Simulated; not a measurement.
Reaction (ligand exchange at the Si–N bond): `BN[SiH2]C` + `N[PH][AlH2]` → `C[SiH2]N[PH][AlH2]` + `BN`

Isolated molecules relaxed with PBE0-D4/def2-TZVP; ΔE leaves out vibrations. CCSD(T)/CBS adds triple-zeta CCSD(T) − MP2 to the extrapolated MP2 energy (def2 sets, frozen cores). This one scheme is used for every species. Functionals use def2-TZVPP. B3LYP here is the variant with VWN-RPA as its local correlation; programs differ in this. Each species was taken in one conformer, which may not be the lowest.

**Question.** Is it downhill or uphill in electronic energy at CCSD(T)/CBS, and by how much? (Best estimate.)

**Answer.** The program gave: Downhill: ΔE = -14.5 kJ/mol.

**Question.** What do these levels give: LDA (SPW92), B3LYP-D4, r2SCANh-D4, r2SCAN0-D4, revPBE, BLYP, PBE0, BHLYP, HF/def2-SVP, HF/def2-TZVPP, HF/CBS(def2), CCSD/CBS(def2)? (Best estimate.)

**Answer.** The program gave: LDA (SPW92) -17.6, B3LYP-D4 -17.6, r2SCANh-D4 -15.7, r2SCAN0-D4 -15.6, revPBE -12.3, BLYP -12.2, PBE0 -13.4, BHLYP -12.0, HF/def2-SVP -14.0, HF/def2-TZVPP -9.2, HF/CBS(def2) -9.1, CCSD/CBS(def2) -13.4 kJ/mol.

Largest T1 diagnostic among the species: 0.013.

Leaving LDA and LC-ωPBE aside and taking each functional with its dispersion term where it has one, the values, not all of them listed here, spread over 4.4 kJ/mol, from BLYP-D4 to B2PLYP. LDA lies −3.7 kJ/mol from PBE without D4. In def2-TZVPP, CCSD(T) changes the Hartree–Fock value by −5.8 kJ/mol (the triples alone add −1.1 kJ/mol) and MP2 changes it by −7.4 kJ/mol.

Wall times of runs on species here (6 to 14 atoms): BLYP-D4/def2-TZVPP single point (4 runs), 0.6 to 3.6 s each; CCSD(T)/def2-SVP single point (4 runs), 0.35 to 8.5 s each; r2SCAN0-D4/def2-TZVPP single point (4 runs), 1.1 to 8.5 s each; PBE0-D4/def2-TZVP vibrational analysis (4 runs), 9 s to 4.6 min each. They ran on 2 to 4 threads of Arm Neoverse V1 or Arm Neoverse V2 (where recorded). Some hosts were shared with other jobs. The program was a development build.
